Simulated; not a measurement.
Results of a calculation; reference values are marked as such.
Ionisation ladder of berkelium, from Bk to Bk2+. Each ion is in the ground configuration listed by NIST, and IE = E(next ion) - E(this ion). Code: a radial shooting solver on a logarithmic mesh with Libxc functionals. Model: Dirac Kohn-Sham, LDA (Slater exchange, Perdew-Wang correlation), spin-unpolarised, spherical densities, finite nucleus; open shells fill j = l - 1/2 first; Fermi nuclear charge, rms radius 5.82 fm (estimated from 0.836 A^(1/3) + 0.57 fm).

| species | configuration | E (hartree) | IE, Delta-SCF (eV) | -e(HOMO) (eV) | HOMO | <r> HOMO (bohr) | IE, NIST (eV) | kind | error (eV) |
|---|---|---|---|---|---|---|---|---|---|
| Bk | [Rn] 5f9 7s2 | -32183.4744 | 6.774 | 2.793 | 5f7/2 | 1.29 | 6.198 | exp. | +0.576 |
| Bk+ | [Rn] 5f9 7s1 | -32183.2254 | 12.409 | 9.342 | 5f7/2 | 1.28 | 11.9 | semi-emp. | +0.509 |
| Bk2+ | [Rn] 5f9 | -32182.7694 | 23.678 | 16.826 | 5f7/2 | 1.26 | 21.6 | semi-emp. | +2.078 |

Reference values: NIST Atomic Spectra Database (exp. = measured, semi-emp. = semi-empirical, theory = theoretical value adopted there). The ionisation energy per charge of the ion left behind rises most, in proportion, at Bk2+ ([Rn] 5f9), from 6.204 to 7.893 eV. Against the entries that are not theoretical the mean signed error is +7.7 % and the largest +9.6 %. Spin polarisation and multiplet splitting are left out, so open shells lie too high by an amount that depends on their filling.

Beside tabulated values, note that spin-unpolarised runs miss the spin-polarisation part of the exchange energy of open shells.

Run times: 4 timed runs behind this took 0.26 to 5.3 s of wall time each, on one thread (processor not recorded).
